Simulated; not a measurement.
`C[N]1[SiH2][Al]1[CH3]`. Charge 0, multiplicity 1.

```xyz
13

C    -0.025    0.882    1.820
N     0.357    0.155    0.636
Si    1.881   -0.660    0.257
Al   -0.042   -0.456   -0.983
C    -1.551   -0.414   -2.210
H     0.636    1.738    1.997
H    -1.047    1.265    1.739
H     0.020    0.247    2.714
H     2.243   -1.775    1.188
H     3.080    0.237    0.224
H    -2.418    0.067   -1.751
H    -1.295    0.137   -3.119
H    -1.838   -1.425   -2.511
```

What are the harmonic wavenumbers in cm⁻¹ at PBE0-D4/def2-TZVP (finite differences of forces, unscaled)? (Estimate.)

The calculation gave: 11, 118, 119, 127, 246, 248, 391, 444, 514, 622, 644, 657, 711, 738, 786, 987, 1129, 1159, 1211, 1253, 1437, 1440, 1445, 1487, 1493, 2151, 2153, 3004, 3045, 3056, 3087, 3130, 3137.

Wall time of a run on this molecule: PBE0-D4/def2-TZVP vibrational analysis, 2.5 min. It ran on 4 threads of Intel Xeon Platinum 8488C. Shared host; development build.
